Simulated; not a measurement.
Fm4+, 96 electrons, occupied as [Hg] 5f10 6p5.5 7s0.5 (fractional occupations, a model configuration). Calculated with a radial shooting solver on a logarithmic mesh with Libxc functionals: Dirac Kohn-Sham, LDA (Slater exchange, Perdew-Wang correlation), spin-unpolarised, spherical densities, point nucleus; open shells are shared between the two j in proportion to 2j + 1.

Normalised radial functions P(r) = r R(r) (large component), r in bohr:

r,7s1/2
0.0007957,0.0366
0.001265,0.0471
0.001997,0.0580
0.003175,0.0667
0.00505,0.0671
0.008032,0.0491
0.01277,0.0032
0.02015,-0.0625
0.03205,-0.1003
0.05098,-0.0252
0.08108,0.1236
0.129,0.0559
0.2051,-0.1874
0.3236,0.0463
0.5146,0.2340
0.8185,-0.3201
1.302,-0.1647
2.07,0.6416
3.266,0.5838
5.195,0.1090
8.262,0.0027

7s1/2: eigenvalue -35.594 eV, 6 radial nodes at r = 0.0131, 0.0551, 0.142, 0.309, 0.641, 1.43 bohr, <r> = 2.68 bohr, 90 % of the charge inside 3.75 bohr.

Cost: the calculation behind this took 0.32 s of wall time on one thread of Arm Neoverse N1. The host was shared with other jobs, which can slow a run.
